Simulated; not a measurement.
Consider the substitution at a C–B bond: `C=CB[SiH2][SiH3]` + `BO` → `BOC=C` + `B[SiH2][SiH3]`.

Isolated molecules relaxed with PBE0-D4/def2-TZVP; ΔE leaves out vibrations. CCSD(T)/CBS is the MP2 limit (def2-TZVPP, def2-QZVPP) plus CCSD(T) − MP2 in def2-TZVPP, frozen cores. This one scheme is used for every species. DFT in def2-TZVPP. B3LYP here is the variant with VWN-RPA as its local correlation; programs differ in this. One conformer a species, not always the lowest.

`C=CB[SiH2][SiH3]`:

Cartesian coordinates in Å:
```
C -1.035 -0.801 2.664
C -0.217 -0.192 1.795
B 0.184 -0.883 0.485
Si 1.323 -0.017 -0.915
Si -0.176 1.104 -2.337
H -1.431 -1.789 2.451
H -1.337 -0.349 3.606
H 0.151 0.798 2.059
H -0.279 -1.970 0.271
H 2.099 -0.976 -1.752
H 2.263 1.011 -0.381
H -1.150 0.147 -2.928
H -0.938 2.129 -1.571
H 0.545 1.787 -3.446
```

`BO`:

```xyz
5

B    -0.064   -0.278    0.309
O    -0.410    0.556   -0.691
H    -0.953   -0.862    0.858
H     1.088   -0.415    0.622
H     0.339    0.999   -1.097
```

`BOC=C`:

```xyz
9

B    -0.972    0.290   -1.522
O    -0.147    0.611   -0.503
C     0.217   -0.297    0.450
C     1.024    0.031    1.443
H    -1.226    1.158   -2.300
H    -1.408   -0.826   -1.607
H    -0.207   -1.290    0.321
H     1.294   -0.711    2.182
H     1.424    1.033    1.535
```

`B[SiH2][SiH3]`:

```xyz
10

B     0.354   -1.504   -1.106
Si    0.480   -0.609    0.666
Si   -0.582    1.459    0.286
H    -0.608   -2.148   -1.402
H     1.190   -1.327   -1.942
H     1.869   -0.316    1.120
H    -0.258   -1.290    1.766
H    -2.001    1.248   -0.109
H     0.105    2.205   -0.802
H    -0.548    2.283    1.524
```

```json
{"level": "ωB97X-V", "ΔE (kJ/mol)": "86.4"}
{"level": "B2PLYP", "ΔE (kJ/mol)": "91.1"}
{"level": "PBE", "ΔE (kJ/mol)": "89.3"}
{"level": "B3LYP", "ΔE (kJ/mol)": "86.0"}
{"level": "HF/def2-TZVPP", "ΔE (kJ/mol)": "81.7"}
{"level": "MP2/def2-TZVPP", "ΔE (kJ/mol)": "100.4"}
{"level": "CCSD/def2-TZVPP", "ΔE (kJ/mol)": "91.6"}
{"level": "HF/CBS(def2)", "ΔE (kJ/mol)": "81.1"}
```

Task: What does CCSD(T)/CBS give? (Estimate.)

Result: the program gave: +95.1 kJ/mol. The listed levels differ from it by -8.7, -4.0, -5.8, -9.1, -13.4, 5.3, -3.5, -14.0 kJ/mol.

Largest T1 diagnostic among the species: 0.014.

The D4 term adds +3.4 kJ/mol with B3LYP and +2.2 kJ/mol with PBE0; it sums over pairs of atoms, weighted by their polarisabilities, and B3LYP, whose exchange is more repulsive, gets the larger term. In def2-TZVPP, CCSD(T) changes the Hartree–Fock value by +12.0 kJ/mol (the triples alone add +2.1 kJ/mol) and MP2 changes it by +18.7 kJ/mol.

CCSD(T)/CBS has its own doubt, a few kJ/mol and more with outer-core shells, so smaller differences from it don't rank the levels.

Wall times of runs on species here (5 to 14 atoms): PBE0-D4/def2-TZVPP single point (4 runs), 0.65 to 4.4 s each on 2 to 4 threads; wB97X-V/def2-TZVPP single point (4 runs), 2 to 12 s each on 2 to 4 threads; PBE0-D4/def2-TZVP relaxation (4 runs), 3.9 to 41 s each on 2 to 4 threads; CCSD(T)/def2-TZVPP single point (4 runs), 2.5 s to 16 min each on 2 to 4 threads; PBE0-D4/def2-TZVP vibrational analysis (3 runs), 13 s to 2 min each on 2 to 4 threads; CCSD(T)/def2-QZVPP single point, 37 s on 2 threads. The processor was Arm Neoverse V1 (where recorded). Some hosts were shared, so the times are rough. The program was a development build.
